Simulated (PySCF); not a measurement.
Y2(mu-F)2(F)4 (F6Y2), SMILES [F][Y]([F])[F].[F][Y]([F])[F] (of the two monomers; the molecule is their bridged dimer), neutral, multiplicity 1. Atoms are numbered in the order given.

```xyz
8

Y      0.0000     0.0000     1.7596
Y      0.0000     0.0000    -1.7596
F     -1.3126     0.0000     0.0000
F      0.0000     1.7047     2.7938
F      0.0000    -1.7047     2.7938
F      1.3126     0.0000     0.0000
F      0.0000     1.7047    -2.7938
F      0.0000    -1.7047    -2.7938
```
Charge 0, spin multiplicity 1.

Geometry optimised at B3LYP-D3(BJ)/def2-SVP. The def2 effective core potentials stand for the cores of Y; spin–orbit coupling is left out.

These are PySCF with r2SCAN/def2-TZVP values and carry that method's errors.

Symmetry labels are those of the subgroup D2h that the program uses (full group D2h).

**Question.** List the valence orbital energies around the gap with their symmetry. (The exact figures need the calculation; the answer reports its results.)

**Answer.** 
```tsv
orbital	symmetry	energy (eV)
HOMO−7	Au	-9.74
HOMO−6	B1g	-9.70
HOMO−5	B3u	-9.51
HOMO−4	B1u	-9.51
HOMO−3	B2g	-9.50
HOMO−2	Ag	-9.46
HOMO−1	B3g	-9.26
HOMO	B2u	-9.26
LUMO	Ag	-2.21
LUMO+1	B1u	-1.67
LUMO+2	Au	-0.94
LUMO+3	Ag	-0.75
```
